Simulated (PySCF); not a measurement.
Correlation energy of Zr³⁺ (zirconium, charge +3)

[Kr] 4d1, 2D determinant. Computed with PySCF 2.14 in aug-cc-pwCVTZ-DK (11s10p8d4f3g, 136 functions), with the spin-free X2C one-electron Hamiltonian (Gaussian nucleus). Frozen: [Ar] 3d10; 9 electrons correlated.

```
  level  correlation energy (mhartree)
   CCSD                        -259.98
    (T)                          -6.00
CCSD(T)                        -265.98
```

Diagnostics: T1 = 0.0031, D1 = 0.0083, largest double amplitude 0.032.

Cost of the coupled-cluster step: 130 s of wall time on 1 thread of Neoverse-V2 (shared host), for 9 correlated electrons.

Iterations:

```
CC2 = 0
CCSD nocc = (np.int64(5), np.int64(4)), nmo = (122, 122)
frozen orbitals [[0, 1, 2, 3, 4, 5, 6, 7, 8, 9, 10, 11, 12, 13], [0, 1, 2, 3, 4, 5, 6, 7, 8, 9, 10, 11, 12, 13]]
max_cycle = 100
direct = 0
conv_tol = 1e-08
conv_tol_normt = 1e-06
diis_space = 8
diis_start_cycle = 0
Init t2, MP2 energy = -0.240494492470251
Init E_corr(UCCSD) = -0.240494492473548
cycle = 1  E_corr(UCCSD) = -0.256292821120722  dE = -0.0157983286  norm(t1,t2) = 0.0247221
cycle = 2  E_corr(UCCSD) = -0.259230201525993  dE = -0.00293738041  norm(t1,t2) = 0.00579854
cycle = 3  E_corr(UCCSD) = -0.26000427166988  dE = -0.000774070144  norm(t1,t2) = 0.00169481
cycle = 4  E_corr(UCCSD) = -0.259986000515553  dE = 1.82711543e-05  norm(t1,t2) = 0.000177327
cycle = 5  E_corr(UCCSD) = -0.259980934789076  dE = 5.06572648e-06  norm(t1,t2) = 3.00416e-05
cycle = 6  E_corr(UCCSD) = -0.259981798960052  dE = -8.64170976e-07  norm(t1,t2) = 6.73808e-06
cycle = 7  E_corr(UCCSD) = -0.259981828585883  dE = -2.96258305e-08  norm(t1,t2) = 7.8238e-07
cycle = 8  E_corr(UCCSD) = -0.259981815131973  dE = 1.34539095e-08  norm(t1,t2) = 1.36438e-07
cycle = 9  E_corr(UCCSD) = -0.259981815133513  dE = -1.53993485e-12  norm(t1,t2) = 2.17834e-08
UCCSD converged
E(UCCSD) = -3594.888462938652  E_corr = -0.259981815133513
UCCSD(T) correction = -0.00599659223098912
```
